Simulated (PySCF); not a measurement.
Compound: C5H7Si (doublet state).
Cartesian coordinates in Å at the GFN2-xTB level; atoms count from 1:
```
atom  x, y, z in Å
C1     1.8952   -0.7112    0.1048
Si2    0.2132   -0.0997    0.7368
C3    -0.2443    1.6675    0.0848
C4    -1.3208    1.5205   -0.6423
C5    -1.9130    0.2211   -0.8303
C6    -1.2808   -0.7825   -0.2001
H7     2.0459   -1.7534    0.3680
H8     2.7045   -0.1378    0.5451
H9     1.9697   -0.6235   -0.9749
H10    0.0774   -0.1792    2.1956
H11    0.2759    2.5820    0.2942
H12   -2.7974    0.0988   -1.4391
H13   -1.6299   -1.8022   -0.2603
```

As a line formula: `C[Si@H]1C=[C]C=C1` [radical].

Computed, not measured: PySCF 2.14.0, UKS B3LYP, pcH-1 on C H Si, non-relativistic, mean-field spin-orbit, GIAO. Isolated species at its GFN2-xTB geometry, gas phase. A GFN2-xTB geometry isn't a minimum of the functional, and hyperfine couplings can be far from their values at a DFT geometry. Stability of the SCF solution: not tested.

(1) Give the principal g shifts and their parts.

(2) What effective moment and Curie constant follow for a powder?

(3) At 9.517 GHz, how far is the centre of the isotropic spectrum from where a free electron (g = 2.002319) resonates?

(4) In a frozen sample, at which fields do the three g values resonate at 9.5, 34, 94 and 263 GHz (hyperfine left aside), and which band first spreads them over more than twice a line width of 0.3 mT?

## Answers

(1) 
```
                    Δg (ppm)     1     2     3
relativistic mass correction  -164  -164  -164
            gauge correction    19   -38    15
   orbital Zeeman/spin–orbit  -595   -55    49
                       total  -740  -256  -100
```

So g = 2.00158, 2.00206, 2.00222 and g_iso = 2.00195; the tensor is rhombic: the two nearest values differ by 25 % of g3 − g1. Axes: g1 points within 10° of the C3–H11 bond.

(2) With the mean of g² = 4.0078 and S(S+1) = 0.75: μ_eff = √(⟨g²⟩S(S+1)) = 1.734 μB and χT = 0.12505·⟨g²⟩·S(S+1) = 0.376 cm³ K/mol (cgs; spin-Hamiltonian part alone).

(3) B = hν/(g μB) with μB/h = 13.99624 MHz/mT gives 339.59 mT for the free electron and 339.65 mT at g_iso, 0.06 mT higher.

(4) 
```csv
band,GHz,B(g3) mT,B(g2) mT,B(g1) mT,spread mT
X,9.5,339.00,339.03,339.11,0.11
Q,34.0,1213.26,1213.36,1213.65,0.39
W,94.0,3354.32,3354.58,3355.39,1.07
J,263.0,9384.96,9385.70,9387.96,3.00
```

The spread grows in proportion to the frequency. W band is the first where it exceeds 0.6 mT.

Largest spin populations (Mulliken): C4 (+0.93), C3 (-0.12) and Si2 (+0.12). C4 is the only atom above +0.15.

The HOMO–LUMO gaps are 4.53 eV among the α and 4.12 eV among the β orbitals.

Run time: the PySCF run behind this (13 atoms in its input) needed 31 s of wall time on one thread of Intel Xeon 6975P-C, with a peak memory of 0.89 GiB. The host was shared, so the time is rough.
